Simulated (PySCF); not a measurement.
PySCF was given this input:
```python
from pyscf import gto, scf, mp

mol = gto.M(
    atom='''
C     0.66801280   -0.25106413    0.02041584
C    -0.56330933    0.12414455   -0.01579794
H     1.64284906    0.17713737    0.03734254
H    -0.88995141    1.16819846   -0.04069879
H    -1.38111845   -0.58381835   -0.02435116
''',
    basis='aug-pcseg-1',
    spin=1,
    verbose=4,
)

mf = scf.UHF(mol)
mf.kernel()

pt = mp.MP2(mf, frozen=2)
pt.kernel()
print('E(MP2) = %.10f' % pt.e_tot)
```

Q: Estimate the SCF-reference dipole moment that MP2/aug-pcseg-1 in PySCF returns for this input.

A: 0.59 D

Q: What SCF-reference HOMO energy does MP2/aug-pcseg-1 give?

A: -10.83 eV

Q: Estimate the number of basis functions that MP2/aug-pcseg-1 returns for this input.

A: 73

Q: Give the SCF-reference <S^2> at the level MP2/aug-pcseg-1.

A: 0.908

Q: Estimate the SCF-reference Mulliken (on the basis functions themselves) charges in atom order that MP2/aug-pcseg-1 returns for this input.

A: C1 -0.48, C2 -0.26, H3 0.23, H4 0.24, H5 0.28

These values belong to the state on which the SCF converged, which isn't shown to be the lowest.
